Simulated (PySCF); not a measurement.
BGeH₅. Atoms are numbered in the order given.

```xyz
7

B     -1.7263     0.0153     0.0000
Ge     0.3328     0.0021     0.0000
H      0.9406     0.6652     1.2448
H      0.9406     0.6652    -1.2448
H      0.7795    -1.4720     0.0000
H     -2.3394    -0.0011    -1.0249
H     -2.3394    -0.0011     1.0249
```

Geometry optimised at ωB97X-D3(BJ)/def2-TZVP.

Calculation: HF/def2-TZVPD run with PySCF.

Mulliken values depend strongly on the basis, most of all with diffuse functions as here. ESP charges are fitted to the potential on shells at 1.4 to 2.0 van der Waals radii. Atomic charges (e):

| atom | ESP fit | IAO | meta-Löwdin | Mulliken |
|---|---|---|---|---|
| B1 | 0.35 | … | -0.09 | 0.04 |
| Ge2 | 0.19 | … | 0.41 | -0.27 |
| H3 | -0.09 | … | -0.11 | 0.05 |
| H4 | -0.09 | … | -0.11 | 0.05 |
| H5 | -0.09 | … | -0.10 | 0.04 |
| H6 | -0.14 | … | 0.00 | 0.05 |
| H7 | -0.14 | … | 0.00 | 0.05 |

Fill in the missing entries. (The exact figures need the calculation; the answer reports its results.)


- B1, IAO: -0.11
- Ge2, IAO: 0.52
- H3, IAO: -0.14
- H4, IAO: -0.14
- H5, IAO: -0.13
- H6, IAO: 0.00
- H7, IAO: 0.00
